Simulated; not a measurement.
Reactions of `B[C](=C)[AlH][F]`.

Computed with an electronic-structure code on PBE0-D4/def2-TZVP structures; ΔE is electronic, products minus reactants. CBS: MP2 limit from def2 TZ/QZ plus the TZ coupled-cluster correction, frozen cores. This one scheme is used for every species. Functionals use def2-TZVPP. B3LYP here is the variant with VWN-RPA as its local correlation; programs differ in this. For Ga, Ge, Se outer-core shells are correlated without core-valence functions, which leaves a few kJ/mol of doubt a bond. Scalar relativity is left out up to krypton. Each species was taken in one conformer, which may not be the lowest.

| reaction | ωB97M-V (eV) | B3LYP-D4 (eV) | PBE-D4 (eV) |
| --- | --- | --- | --- |
| `B[C](=C)[AlH][F]` + `[OH][GaH2]` → `B[O][GaH2]` + `C=[CH][AlH][F]` | -1.23 | -1.26 | -1.17 |
| `B[C](=C)[AlH][F]` + `CN[SiH2]Cl` → `BN(C)[SiH2]Cl` + `C=[CH][AlH][F]` | -1.26 | -1.25 | -1.24 |
| `B[C](=C)[AlH][F]` + `F[SiH2][GeH3]` → `B[C](=C)[AlH2]` + `F[SiH](F)[GeH3]` | 0.47 | 0.49 | 0.49 |
| `B[C](=C)[AlH][F]` + `C[SeH]` → `C[Se][AlH][F]` + `BC=C` | -1.14 | -1.15 | -1.18 |
| `B[C](=C)[AlH][F]` + `CCl` → `BC` + `C=[C](Cl)[AlH][F]` | -0.03 | -0.03 | -0.09 |
| `B[C](=C)[AlH][F]` + `CNCF` → `BN(C)CF` + `C=[CH][AlH][F]` | -1.31 | -1.30 | -1.29 |
| `B[C](=C)[AlH][F]` + `C[O][AlH][CH2]F` → `[BH2][Al]([CH2]F)[O]C` + `C=[CH][AlH][F]` | 0.55 | 0.54 | 0.50 |
| `B[C](=C)[AlH][F]` + `C#CBO` → `BC#CBO` + `C=[CH][AlH][F]` | -0.45 | -0.53 | -0.55 |
| `B[C](=C)[AlH][F]` + H₂S → `BC(=C)S` + `[F][AlH2]` | 0.44 | 0.39 | 0.32 |
| `B[C](=C)[AlH][F]` + CH₃OH → `C[O][AlH][F]` + `BC=C` | -1.40 | -1.45 | -1.33 |

**Question.** Give the CCSD(T)/CBS values in the same order. (Estimate.)

**Answer.** The program gave: -1.18, -1.26, 0.50, -1.18, 0.00, -1.31, 0.51, -0.41, 0.44, -1.40 eV.

Largest T1 diagnostic: 0.016, for `BC#CBO`.

Wall-clock times of runs on species here (3 to 13 atoms): PBE-D4/def2-TZVPP single point (26 runs), 0.2 to 3.8 s each; B3LYP-D4/def2-TZVPP single point (26 runs), 0.25 to 7 s each; PBE0-D4/def2-TZVP relaxation (26 runs), 0.6 to 75 s each; PBE0-D4/def2-TZVP vibrational analysis (23 runs), 2.9 s to 3.4 min each. They ran on 2 to 4 threads of various AMD EPYC, Arm Neoverse and Intel Xeon processors (where recorded). Some hosts were shared, so the times are rough. The program was a development build.
